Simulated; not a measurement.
Question: The hassium ion Hs7+, 101 electrons, occupied as [Rn] 5f14 6d1. Calculated with a radial shooting solver on a logarithmic mesh with Libxc functionals: scalar-relativistic Kohn-Sham, LB94 model potential, spin-polarised, spherical densities, finite nucleus; open shells are filled with parallel spins first (spin-orbit coupling, left out, can overturn this in heavy ions); Fermi nuclear charge, rms radius 5.97 fm (estimated from 0.836 A^(1/3) + 0.57 fm). Some entries of the table are withheld. Estimate them.

orbital,occ.,eigenvalue (hartree),<1/r> (bohr^-1)
1s down,1,-6421.778,170.9
1s up,1,-6421.778,170.9
2s up,1,-1287.934,40.37
2s down,1,-1287.933,40.37
2p up,3,-993.1651,29.89
2p down,3,-993.1646,29.89
3s up,1,-344.3323,14.51
3s down,1,-344.3314,14.51
3p up,3,-265.2852,11.67
3p down,3,-265.2844,11.67
3d up,5,-213.4072,10.57
3d down,5,-213.4059,10.57
4s up,1,-98.79969,6.348
4s down,1,-98.79809,6.348
4p up,3,-73.25441,5.264
4p down,3,-73.25324,5.264
4d up,5,-53.51369,4.729
4d down,5,-53.51260,4.729
4f up,7,-34.61043,4.385
4f down,7,-34.60944,4.384
5s up,1,-27.18112,3.011
5s down,1,-27.17857,3.011
5p up,3,-18.71237,2.483
5p down,3,-18.70945,2.482
5d up,5,-11.67647,2.106
5d down,5,-11.67502,2.105
6s down,1,-7.49970,1.344
6s up,1,-7.49043,1.344
6p down,3,-5.27253,1.057
6p up,3,-5.26180,1.057
5f down,7,-5.22249,1.643
5f up,7,-5.21998,1.645
6d down,0,(1),0.8014
6d up,1,(2),0.8017
7s down,0,(3),0.6420
7s up,0,(4),0.6436
7p down,0,-2.51206,0.5372
7p up,0,-2.49524,0.5391

Answer: 
(1) 6d down eigenvalue (hartree): -3.45400
(2) 6d up eigenvalue (hartree): -3.44317
(3) 7s down eigenvalue (hartree): -3.18568
(4) 7s up eigenvalue (hartree): -3.17323

The run behind this took 0.38 s of wall time on one thread (processor not recorded).
